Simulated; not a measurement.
Q: The table gives one normalised radial function P(r) = r R(r) of Sg10+ in [Rn] 5f8 6d2 (r in bohr). Calculated with a radial shooting solver on a logarithmic mesh with Libxc functionals: scalar-relativistic Kohn-Sham, AM05, spin-unpolarised, spherical densities, point nucleus.

| r | P |
|---|---|
| 0.0008699 | 0.1222 |
| 0.001013 | 0.1316 |
| 0.001179 | 0.1412 |
| 0.001373 | 0.1509 |
| 0.001585 | 0.1598 |
| 0.001845 | 0.1687 |
| 0.002148 | 0.1768 |
| 0.002501 | 0.1834 |
| 0.002911 | 0.1881 |
| 0.003389 | 0.1901 |
| 0.003946 | 0.1886 |
| 0.004593 | 0.1826 |
| 0.005348 | 0.1712 |
| 0.006225 | 0.1532 |
| 0.007247 | 0.1277 |
| 0.008437 | 0.0940 |
| 0.009822 | 0.0518 |
| 0.01143 | 0.0016 |
| 0.01331 | -0.0551 |
| 0.0155 | -0.1155 |
| 0.0179 | -0.1718 |
| 0.02083 | -0.2240 |
| 0.02426 | -0.2609 |
| 0.02824 | -0.2730 |
| 0.03287 | -0.2516 |
| 0.03827 | -0.1905 |
| 0.04455 | -0.0892 |
| 0.05186 | 0.0436 |
| 0.06038 | 0.1876 |
| 0.07029 | 0.3116 |
| 0.08183 | 0.3774 |
| 0.09526 | 0.3508 |
| 0.1109 | 0.2160 |
| 0.1291 | -0.0092 |
| 0.1503 | -0.2666 |
| 0.175 | -0.4658 |
| 0.2021 | -0.5164 |
| 0.2352 | -0.3720 |
| 0.2739 | -0.0461 |
| 0.3188 | 0.3525 |
| 0.3712 | 0.6585 |
| 0.4321 | 0.7189 |
| 0.503 | 0.4697 |
| 0.5856 | -0.0240 |
| 0.6817 | -0.5919 |
| 0.7936 | -1.0402 |
| 0.9239 | -1.2402 |
| 1.076 | -1.1748 |
| 1.252 | -0.9242 |
| 1.458 | -0.6104 |
| 1.697 | -0.3367 |
| 1.976 | -0.1531 |
| 2.282 | -0.0595 |
| 2.656 | -0.0174 |
| 3.092 | -0.0039 |
| 3.6 | -0.0006 |
| 4.191 | -0.0001 |
| 4.879 | 0.0000 |
| 5.68 | 0.0000 |
| 6.612 | 0.0000 |

Which n and l does it have? It may be an empty orbital.

A: n = 6, l = 0: the number of nodes gives n - l - 1 = 5, the rise at small r (about r^(l+1), flatter next to the nucleus through relativity) gives l, and the extent must fit the shell. The curve is that of 6s. 6s: eigenvalue -255.22 eV, 5 radial nodes at r = 0.0115, 0.0495, 0.128, 0.279, 0.582 bohr, <r> = 1.000 bohr, 90 % of the charge inside 1.39 bohr.

Run time: the calculation behind this took 0.28 s on one thread (processor not recorded).
